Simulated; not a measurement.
AgI, triplet, at a GFN2-xTB geometry (such geometries of metal compounds can be far from the true shape) (an excited state: the ground state of AgI is a closed-shell singlet) (core potentials on Ag, I).

Input for the program:
Input:
```yaml
crystal:
  periodic: [false, false, false]
  atoms:
    - {symbol: Ag, position_ang: [-0.00000000, -0.00000000, -1.54269681]}
    - {symbol: I, position_ang: [0.00000000, 0.00000000, 1.36805189]}
basis:
  gaussian:
    orbitals: def2-SVPD
hamiltonian:
  xc: {name: BHLYP}
magnetization: {spin_polarized: true, initial_magnetization: 2}
accuracy: high
```

Q: What is the computed number of basis functions (BHLYP/def2-SVPD)?

A: 69

Q: What total energy does BHLYP/def2-SVPD give?

A: -888.937497 Ry

Q: Give the <S^2> at the level BHLYP/def2-SVPD.

A: 2.004
